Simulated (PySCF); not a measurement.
**Fr (francium, neutral) across methods**

[Rn] 7p1, 2P determinant (an excited configuration). All numbers are calculated (PySCF 2.14, the spin-free X2C one-electron Hamiltonian (Gaussian nucleus), in aug-cc-pVDZ-X2C).

| method | E (hartree) | mean ε 6p α (eV) | mean ε 6p β (eV) | mean ε 7p α (eV) | Σ⟨r²⟩ (bohr²) | ⟨S²⟩ |
| --- | --- | --- | --- | --- | --- | --- |
| LDA | -24248.65 | -14.023 | -14.003 | -1.464 | 133.1 | 0.750 |
| UHF | -24256.05083 | -18.384 | -18.353 | -2.234 | 148.2 | 0.750 |
| TPSSh | -24261.79 | -14.447 | -14.430 | -1.530 | 134.6 | 0.750 |
| r2SCAN0 | -24262.36 | -15.482 | -15.476 | -1.677 | 135.7 | 0.750 |
| PBE | -24262.92 | -13.801 | -13.778 | -1.499 | 133.4 | 0.750 |
| r2SCAN | -24262.67 | -14.200 | -14.203 | -1.443 | 134.5 | 0.750 |
| PBE0 | -24262.54 | -15.233 | -15.207 | -1.750 | 135.2 | 0.750 |

Task: Estimate the same row for MN15.

Result: E (hartree) = -24278.91; mean ε 6p α (eV) = -16.477; mean ε 6p β (eV) = -16.430; mean ε 7p α (eV) = -1.296; Σ⟨r²⟩ (bohr²) = 183.0; ⟨S²⟩ = 0.750.

Spin-orbit coupling, absent here, splits the open shell strongly.
